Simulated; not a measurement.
Born–Oppenheimer molecular dynamics of H$_{7}$N$_{3}$Si (11 atoms, charge 0, multiplicity 1). It starts at the highest image of a converged band. Of that band: The profile has 2 maxima (images 4, 7) with wells between them (image 6): this band takes more than one step, which may be the mechanism or a detour left from its start path. Neighbouring images differ by up to 2.2 eV, so the band resolves the path poorly. A vibrational analysis at the climbing image gives 3 clearly imaginary modes (1500i, 142i, 74i cm⁻¹): a point of higher order. A lower path may pass nearby, or the ends, which weren't checked, may share the extra mode.

Computed with RKS B3LYP/def2-SVP.

```json
{
 "ensemble": "NVE (velocity Verlet)",
 "time step": "0.5 fs",
 "steps asked": "200",
 "starting velocities drawn for": "300 K",
 "seed": "2187"
}
```

Frames 2.5 fs apart, positions in Å, forces in eV/Å.

Velocities at 65 fs (Å/ps):

```
Si 4.69 -4.44 -9.26
H -55.23 35.36 132.56
N -4.77 4.65 -3.87
H -19.78 21.99 5.38
H -25.25 7.24 -10.85
N 4.53 -3.40 6.77
H 10.70 31.53 0.88
H 9.54 3.04 -4.63
N -3.30 0.67 9.62
H 21.20 -11.88 -52.11
H -22.57 9.83 12.52
```

```xyz
11
Properties=species:S:1:pos:R:3:forces:R:3 time_fs=65 energy_less_start_eV=-1.523 T=1607
Si -0.212 0.004 0.281 0.31 2.17 0.32
H -0.065 0.327 1.876 -1.57 -0.66 -1.26
N 1.571 -0.011 0.197 -0.52 -1.02 -0.08
H 1.847 -0.368 1.120 0.29 0.07 -0.36
H 2.036 0.886 0.082 -0.15 0.06 -0.31
N -0.561 1.615 -0.594 0.52 -2.15 1.06
H -1.319 2.103 -1.061 -0.34 -0.63 0.11
H -0.157 2.243 0.082 0.20 0.82 0.17
N -0.816 -1.527 -0.367 1.06 1.35 0.38
H -1.664 -2.092 -0.549 0.85 0.89 0.21
H 0.023 -1.710 -0.934 -0.65 -0.91 -0.23
11
Properties=species:S:1:pos:R:3:forces:R:3 time_fs=67.5 energy_less_start_eV=-1.003 T=1163
Si -0.201 -0.005 0.259 -0.78 2.76 1.66
H -0.241 0.392 2.150 -0.64 -0.90 -2.63
N 1.558 -0.001 0.187 -0.75 -1.12 0.08
H 1.809 -0.312 1.125 0.56 -0.05 -0.03
H 1.971 0.910 0.045 0.01 0.27 -0.25
N -0.549 1.603 -0.575 -0.01 -0.64 0.70
H -1.293 2.155 -1.051 0.28 -1.35 0.45
H -0.127 2.271 0.076 0.05 0.08 -0.11
N -0.823 -1.523 -0.342 0.67 1.22 0.52
H -1.595 -2.096 -0.669 -0.37 0.69 0.50
H -0.034 -1.715 -0.919 0.98 -0.94 -0.89
11
Properties=species:S:1:pos:R:3:forces:R:3 time_fs=70 energy_less_start_eV=-0.681 T=887
Si -0.191 -0.007 0.240 -1.69 2.78 1.96
H -0.457 0.404 2.272 0.06 -0.87 -2.75
N 1.541 0.003 0.178 -0.09 -0.37 0.19
H 1.803 -0.258 1.127 0.64 -0.08 0.02
H 1.905 0.945 -0.005 -0.11 -0.37 -0.05
N -0.537 1.587 -0.553 0.89 -0.10 1.19
H -1.258 2.131 -1.018 -0.53 -0.89 -0.12
H -0.093 2.304 0.063 -0.19 -0.67 -0.41
N -0.826 -1.514 -0.315 2.08 0.15 -1.01
H -1.546 -2.057 -0.761 -1.26 0.57 0.58
H -0.047 -1.772 -0.946 0.20 -0.15 0.40
11
Properties=species:S:1:pos:R:3:forces:R:3 time_fs=72.5 energy_less_start_eV=-0.798 T=988
Si -0.184 -0.004 0.226 -2.34 2.50 2.51
H -0.670 0.364 2.230 0.59 -0.79 -2.71
N 1.525 0.006 0.170 0.68 -0.14 0.70
H 1.834 -0.209 1.127 0.44 -0.02 -0.41
H 1.834 0.961 -0.059 0.05 -0.52 0.02
N -0.521 1.571 -0.526 0.99 -0.58 0.62
H -1.255 2.055 -0.993 -1.15 -0.31 -0.54
H -0.069 2.303 0.029 0.08 -0.21 0.06
N -0.821 -1.504 -0.293 1.86 -1.40 -2.55
H -1.565 -1.981 -0.816 -0.72 1.04 1.01
H -0.046 -1.838 -0.951 -0.48 0.41 1.29
11
Properties=species:S:1:pos:R:3:forces:R:3 time_fs=75 energy_less_start_eV=-1.493 T=1584
Si -0.183 0.004 0.217 -2.83 1.67 3.40
H -0.848 0.278 2.026 1.09 -0.64 -2.51
N 1.511 0.008 0.164 1.09 -0.48 0.94
H 1.891 -0.162 1.105 0.26 -0.10 -0.44
H 1.767 0.950 -0.113 0.43 0.05 -0.16
N -0.502 1.553 -0.497 -0.94 -0.10 -1.34
H -1.309 1.955 -0.991 0.28 -0.60 0.34
H -0.040 2.292 -0.002 0.26 0.56 0.40
N -0.808 -1.499 -0.281 0.23 -1.25 -2.09
H -1.627 -1.846 -0.812 -0.06 0.93 1.03
H -0.067 -1.885 -0.888 0.20 -0.05 0.44
11
Properties=species:S:1:pos:R:3:forces:R:3 time_fs=77.5 energy_less_start_eV=-2.224 T=2209
Si -0.187 0.017 0.215 -2.72 0.11 3.50
H -0.962 0.154 1.677 1.23 -0.23 -1.19
N 1.502 0.008 0.163 1.25 -0.16 0.59
H 1.965 -0.120 1.058 0.28 -0.24 -0.01
H 1.725 0.939 -0.175 0.55 0.03 -0.19
N -0.486 1.535 -0.474 -1.22 1.27 -1.98
H -1.350 1.823 -0.974 0.90 -0.12 0.65
H -0.001 2.306 -0.013 -0.41 0.01 -0.20
N -0.794 -1.500 -0.277 -1.05 0.11 -0.74
H -1.693 -1.659 -0.750 0.34 0.14 0.48
H -0.075 -1.938 -0.802 0.85 -0.92 -0.91
11
Properties=species:S:1:pos:R:3:forces:R:3 time_fs=80 energy_less_start_eV=-1.668 T=1730
Si -0.197 0.029 0.220 0.60 -1.57 -0.55
H -1.017 0.018 1.278 -1.64 0.45 4.10
N 1.498 0.008 0.164 1.46 0.56 0.53
H 2.055 -0.093 1.009 0.12 -0.28 -0.03
H 1.714 0.926 -0.248 0.41 -0.53 0.07
N -0.475 1.522 -0.458 0.20 1.95 -1.67
H -1.348 1.687 -0.923 -0.39 0.79 -0.12
H 0.015 2.323 -0.035 -0.76 -0.29 -0.51
N -0.783 -1.500 -0.278 0.36 -0.21 -1.25
H -1.740 -1.463 -0.658 0.65 -0.81 -0.04
H -0.048 -2.035 -0.760 -1.00 -0.06 -0.52
11
Properties=species:S:1:pos:R:3:forces:R:3 time_fs=82.5 energy_less_start_eV=-0.879 T=1057
Si -0.206 0.038 0.224 2.38 -2.25 -1.08
H -1.169 -0.095 1.103 -2.95 0.65 4.87
N 1.500 0.010 0.167 1.57 0.53 0.95
H 2.150 -0.081 0.956 -0.31 -0.29 -0.29
H 1.728 0.886 -0.318 0.31 -0.40 0.11
N -0.463 1.516 -0.450 -0.21 1.40 -2.17
H -1.364 1.594 -0.875 -0.67 1.06 -0.24
H -0.008 2.330 -0.084 -0.16 0.69 -0.09
N -0.771 -1.502 -0.284 1.22 -0.55 -1.41
H -1.750 -1.316 -0.568 0.61 -1.51 -0.29
H -0.073 -2.138 -0.751 -1.79 0.69 -0.37
11
Properties=species:S:1:pos:R:3:forces:R:3 time_fs=85 energy_less_start_eV=-1.208 T=1336
Si -0.210 0.042 0.227 -0.77 -3.13 2.39
H -1.466 -0.166 1.195 1.18 1.20 0.58
N 1.509 0.014 0.175 1.06 0.20 0.88
H 2.229 -0.088 0.889 -0.34 -0.39 0.04
H 1.762 0.824 -0.382 0.25 0.10 -0.10
N -0.453 1.517 -0.452 -1.89 1.30 -2.57
H -1.411 1.563 -0.838 0.64 0.91 0.30
H -0.044 2.372 -0.139 0.06 0.69 0.05
N -0.755 -1.505 -0.295 0.50 0.73 -0.35
H -1.727 -1.256 -0.495 -0.11 -1.66 -0.35
H -0.195 -2.206 -0.768 -0.57 0.05 -0.87
11
Properties=species:S:1:pos:R:3:forces:R:3 time_fs=87.5 energy_less_start_eV=-0.920 T=1091
Si -0.216 0.040 0.234 -0.56 -2.65 2.51
H -1.709 -0.170 1.338 2.24 0.98 -0.70
N 1.523 0.019 0.186 0.33 0.44 0.20
H 2.289 -0.118 0.826 -0.12 -0.48 0.49
H 1.808 0.765 -0.450 -0.03 -0.01 0.11
N -0.451 1.524 -0.464 -1.54 2.19 -1.73
H -1.427 1.585 -0.788 0.46 0.63 0.11
H -0.080 2.448 -0.194 -0.19 -0.82 -0.13
N -0.736 -1.506 -0.308 -0.06 0.95 -0.06
H -1.712 -1.292 -0.441 -0.86 -1.20 -0.08
H -0.353 -2.269 -0.834 0.32 -0.02 -0.71
11
Properties=species:S:1:pos:R:3:forces:R:3 time_fs=90 energy_less_start_eV=-0.695 T=898
Si -0.222 0.032 0.246 0.05 -1.28 1.78
H -1.822 -0.115 1.442 2.44 0.60 -1.07
N 1.538 0.026 0.198 0.13 0.54 -0.02
H 2.338 -0.175 0.788 -0.47 -0.40 0.31
H 1.854 0.704 -0.511 -0.28 -0.20 0.47
N -0.455 1.540 -0.483 -0.71 1.23 -0.98
H -1.422 1.645 -0.732 -0.72 0.29 -0.33
H -0.122 2.483 -0.254 0.34 -0.74 0.18
N -0.718 -1.503 -0.322 -1.50 -0.99 -1.33
H -1.738 -1.400 -0.391 0.07 -0.55 0.43
H -0.495 -2.324 -0.936 0.66 1.50 0.56
11
Properties=species:S:1:pos:R:3:forces:R:3 time_fs=92.5 energy_less_start_eV=-0.745 T=942
Si -0.229 0.021 0.263 0.20 0.12 1.05
H -1.789 -0.024 1.484 2.56 0.22 -1.23
N 1.553 0.035 0.210 -0.35 0.06 0.43
H 2.360 -0.256 0.769 -0.79 -0.21 0.04
H 1.884 0.635 -0.547 -0.18 0.12 0.26
N -0.462 1.560 -0.507 -1.64 -0.75 -0.91
H -1.451 1.722 -0.692 -0.22 -0.17 -0.22
H -0.142 2.481 -0.302 1.12 0.52 0.60
N -0.707 -1.504 -0.342 -3.18 -1.45 -1.14
H -1.761 -1.540 -0.317 1.08 0.21 0.66
H -0.595 -2.299 -1.012 1.40 1.34 0.45
```

Of the whole run (100 fs, mean temperature of the second half 1388 K): The conserved energy stayed within 0.84 meV per atom of its start (net change 0.57 meV per atom), so the integration is sound. The kinetic energy rose, since the run started high on the potential surface and went downhill. A run of 0.1 ps of so small a system gives no equilibrium averages. The orbitals stay closed-shell, which can raise the energy where a bond breaks towards radicals; this wasn't checked here.

Run time: 6.2 min on 2 threads of Arm Neoverse V1, with other jobs on the host, peak memory 0.19 GiB.
